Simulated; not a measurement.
C10H12HfO2⁺, that is HfCp2(OH)2 with one electron fewer. Total charge 1; doublet. Geometry PBE-D4/def2-SVP; atoms count from 1.

Cartesian coordinates in Å:
```
Hf -0.078 -0.244 0.675
C 1.328 -0.443 -1.579
C 1.453 -1.662 -0.872
C 2.172 -1.390 0.333
C 2.467 0.027 0.377
C 1.949 0.612 -0.789
H 0.912 -0.323 -2.587
H 1.096 -2.645 -1.200
H 2.474 -2.130 1.086
H 3.020 0.538 1.174
H 2.051 1.663 -1.087
C -2.287 1.027 0.689
C -2.486 -0.076 -0.230
C -1.702 0.166 -1.370
C -1.011 1.432 -1.174
C -1.361 1.941 0.100
H -2.787 1.148 1.659
H -3.151 -0.931 -0.064
H -1.667 -0.453 -2.275
H -0.392 1.943 -1.922
H -1.014 2.882 0.544
O -0.734 -1.946 1.286
H -1.054 -2.776 1.668
O 0.314 0.634 2.341
H 0.488 1.006 3.217
```

In the def2 sets Hf takes a core potential; there is no spin–orbit coupling. No other spin state of charge 1 was run.

Problem. Estimate the Mulliken populations from the PBE0/def2-SVP orbitals of the program.

Solution. 
| atom | charge (e) | spin (α − β) | d electrons |
| --- | --- | --- | --- |
| Hf1 | 0.98 | -0.05 | 2.10 |
| C2 | -0.08 | 0.22 | – |
| C3 | -0.08 | -0.11 | – |
| C4 | -0.07 | 0.33 | – |
| C5 | -0.05 | -0.01 | – |
| C6 | -0.11 | 0.08 | – |
| H7 | 0.10 | -0.01 | – |
| H8 | 0.11 | 0.00 | – |
| H9 | 0.12 | -0.02 | – |
| H10 | 0.11 | 0.00 | – |
| H11 | 0.11 | 0.00 | – |
| C12 | -0.07 | 0.32 | – |
| C13 | -0.05 | -0.01 | – |
| C14 | -0.11 | 0.08 | – |
| C15 | -0.08 | 0.22 | – |
| C16 | -0.08 | -0.11 | – |
| H17 | 0.12 | -0.02 | – |
| H18 | 0.11 | 0.00 | – |
| H19 | 0.11 | 0.00 | – |
| H20 | 0.10 | -0.01 | – |
| H21 | 0.11 | 0.00 | – |
| O22 | -0.39 | 0.05 | – |
| H23 | 0.23 | 0.00 | – |
| O24 | -0.39 | 0.05 | – |
| H25 | 0.23 | 0.00 | – |
Mulliken values and Mayer orders depend strongly on the basis.

Problem. Where does the spin sit?

Solution. Summed by element: Hf -0.05, C 1.01, H -0.06, O 0.09, of 1 unpaired in all. Largest on single atoms: C4 0.33, C12 0.32, C15 0.22.

Problem. And the Mayer bond orders between bonded heavy atoms (over 0.3)?

Solution. Hf1–O22 1.26 (1.92 Å); Hf1–O24 1.26 (1.92 Å); C2–C3 1.27 (1.42 Å); C2–C6 1.09 (1.46 Å); C3–C4 1.20 (1.43 Å); C4–C5 1.12 (1.45 Å); C5–C6 1.35 (1.40 Å); C12–C13 1.12 (1.45 Å); C12–C16 1.21 (1.43 Å); C13–C14 1.35 (1.40 Å); C14–C15 1.09 (1.46 Å); C15–C16 1.27 (1.42 Å).
